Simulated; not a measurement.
`C[SiH2]S[SiH2]F` + `[NH2][SnH3]` → `C[NH][SnH3]` + `F[SiH2]S[SiH3]` at 500 K and 1 bar (substitution at a C–Si bond).

Gas-phase electronic energies from the program, PBE0-D4/def2-TZVP geometries. CCSD(T)/CBS is the MP2 limit (def2-TZVPP, def2-QZVPP) plus CCSD(T) − MP2 in def2-TZVPP, frozen cores. This one scheme is used for every species. def2 core potentials past Kr. For Sn outer-core shells are correlated without core-valence functions, which leaves a few kJ/mol of doubt a bond. One conformer a species, not always the lowest.

| species | CCSD(T)/CBS energy (Eh) | H − E (kJ/mol) | S (J/(mol·K)) |
| --- | --- | --- | --- |
| `C[SiH2]S[SiH2]F` | -1118.12196 | 257.0 | 466.3 |
| `[NH2][SnH3]` | -271.71442 | 151.0 | 334.3 |
| `C[NH][SnH3]` | -310.95876 | 234.1 | 381.1 |
| `F[SiH2]S[SiH3]` | -1078.84190 | 170.1 | 416.9 |

H − E and S are ideal-gas, rigid-rotor, harmonic terms from PBE0-D4/def2-TZVP, for one conformer and one mirror image of each species. 1 Eh = 2625.50 kJ/mol, R = 8.31446 J/(mol·K).

Question: By hand: ΔE, ΔH, ΔS and ΔG.

Answer: ΔE = (-310.95876) + (-1078.84190) − (-1118.12196) − (-271.71442) = 0.03572 Eh = 93.8 kJ/mol. Δ(H − E) = 234.1 + 170.1 − 257.0 − 151.0 = -3.8, so ΔH = 90.0 kJ/mol. ΔS = 381.1 + 416.9 − 466.3 − 334.3 = -2.6 J/(mol·K). ΔG = 90.0 − 500 × (-2.6)/1000 = 91.3 kJ/mol.

Question: By hand: the equilibrium constant, and the temperature at which ΔG would vanish if ΔH and ΔS stayed fixed.

Answer: log₁₀ K = −ΔG/(RT ln 10) = -9.5. ΔH and −TΔS have one sign here, so there is no such temperature. One of them is within its doubt of zero, so this could turn.

The number of gas molecules stays the same, so ΔS is small and ΔH decides. A doubt of 5 kJ/mol in ΔE shifts log₁₀ K by 0.5 here. Other conformers and mirror images would add mixing entropy, several J/(mol·K) or more a flexible species. Modes under 60 cm⁻¹, often nearly free rotors, make the harmonic entropy too high. These are equilibria of isolated gas molecules and say nothing of rates. Largest T1 diagnostic: 0.013 (customary marks: 0.02 for closed shells, 0.045 for open ones).

Wall times of runs on species here (7 to 12 atoms): PBE0-D4/def2-TZVPP single point (4 runs), 1.9 to 7.5 s each on 2 to 4 threads; CCSD(T)/def2-QZVPP single point, 13 s on one NVIDIA H100 GPU, with 2 threads; MP2/def2-QZVPP single point (3 runs), 9.5 to 24 s each on 2 to 4 threads; PBE0-D4/def2-TZVP relaxation (4 runs), 12 s to 2 min each on 2 to 4 threads; CCSD(T)/def2-TZVPP single point (4 runs), 5.5 s to 3 min each on 2 to 4 threads, plus one NVIDIA H100 GPU for one of the runs; PBE0-D4/def2-TZVP vibrational analysis (4 runs), 56 s to 8.5 min each on 2 to 4 threads. The processor wasn't recorded. Some GPUs were shared with other jobs. The program was a development build.
